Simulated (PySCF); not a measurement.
## Spinor energies of Po⁶⁶⁺ (polonium, charge +66)

Start: [Ar]. Calculated with PySCF 2.14 in an even-tempered Gaussian basis (17 s from 7.9 bohr⁻², ratio 2.6; 15 p from 10 bohr⁻², ratio 2.6; 5 d from 11 bohr⁻², ratio 2.8; 3 f from 160 bohr⁻², ratio 2.8): generalised Hartree-Fock with the X2C-1e Hamiltonian and a Gaussian nucleus; spin-orbit coupling (SO) screened by Boettger's factors.

| spinor shell | electrons | ε, screened SO (eV) | weight of nominal j (screened SO) | rms radius, screened SO (bohr) |
| --- | --- | --- | --- | --- |
| 1s1/2 | 2 | -98961.8 | 1.000 | 0.0175 |
| 2s1/2 | 2 | -22245.4 | 1.000 | 0.0699 |
| 2p1/2 | 2 | -21604.4 | 1.000 | 0.0589 |
| 2p3/2 | 4 | -19102.9 | 1.000 | 0.0671 |
| 3s1/2 | 2 | -8727.7 | 1.000 | 0.169 |
| 3p1/2 | 2 | -8464.8 | 1.000 | 0.160 |
| 3p3/2 | 4 | -7809.8 | 1.000 | 0.174 |

| quantity | screened SO |
| --- | --- |
| E (hartree) | -17276.14442 |
| M_J | 0 |
| ⟨J²⟩ | 0.000 |
| ⟨L²⟩ | 0.100 |
| ⟨S²⟩ | 0.100 |

Breit and QED terms are absent; they matter most for the inner s and p1/2 levels.

Densities and radii are taken from the X2C orbitals without a picture-change correction, which distorts them close to the nucleus.
